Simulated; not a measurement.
Reactions of `CB[SiH2]O`.

Isolated molecules relaxed with PBE0-D4/def2-TZVP; ΔE leaves out vibrations. CCSD(T)/CBS is the MP2 limit (def2-TZVPP, def2-QZVPP) plus CCSD(T) − MP2 in def2-TZVPP, frozen cores. This one scheme is used for every species. DFT in def2-TZVPP. def2 core potentials past Kr. For Ga, Ge, Sb outer-core shells are correlated without core-valence functions, which leaves a few kJ/mol of doubt a bond. Scalar relativity is left out up to krypton. Each species was taken in one conformer, which may not be the lowest.

| reaction | ωB97X-V (eV) |
| --- | --- |
| `CB[SiH2]O` + `C=[CH][AlH2]` → `C=[C]([AlH2])[SiH2]O` + `BC` | -0.37 |
| `CB[SiH2]O` + `N#CN` → `N#CN[SiH2]O` + `BC` | -0.97 |
| `CB[SiH2]O` + `C[SiH](O)O` → `C[SiH](O)O[SiH2]O` + `BC` | -1.60 |
| `CB[SiH2]O` + H₂O → `CBO` + silanol | -1.79 |
| `CB[SiH2]O` + `[CH3][SbH][SH]` → `C[S][SbH][CH3]` + `B[SiH2]O` | 0.67 |
| `CB[SiH2]O` + `C=CF` → `C=C(F)BC` + silanol | -0.53 |
| `CB[SiH2]O` + `[OH][GaH2]` → `C[O][GaH2]` + `B[SiH2]O` | 1.09 |
| `CB[SiH2]O` + `N=C(N)S` → `N=C(S)N[SiH2]O` + `BC` | -0.84 |
| `CB[SiH2]O` + `[SH][GeH3]` → `CB[S][GeH3]` + silanol | -1.22 |
| `CB[SiH2]O` + `C=S` → `CBC=S` + silanol | -0.46 |

**Question.** Give the CCSD(T)/CBS values in the same order. (An estimate is asked.)

**Answer.** Computed: -0.40, -1.02, -1.62, -1.75, 0.65, -0.55, 1.15, -0.88, -1.27, -0.51 eV.

Largest T1 diagnostic: 0.019, for `CBC=S`.

Wall-clock times of runs on species here (3 to 14 atoms): PBE0-D4/def2-TZVPP single point (24 runs), 0.2 to 4.9 s each on 2 to 4 threads, plus one NVIDIA H100 GPU for 2 of the runs; PBE0-D4/def2-TZVP vibrational analysis (20 runs), 0.8 s to 2.9 min each on 2 to 4 threads. They ran on various AMD EPYC, Arm Neoverse and Intel Xeon processors (where recorded). Some hosts and some GPUs were shared, so the times are rough. The program was a development build.
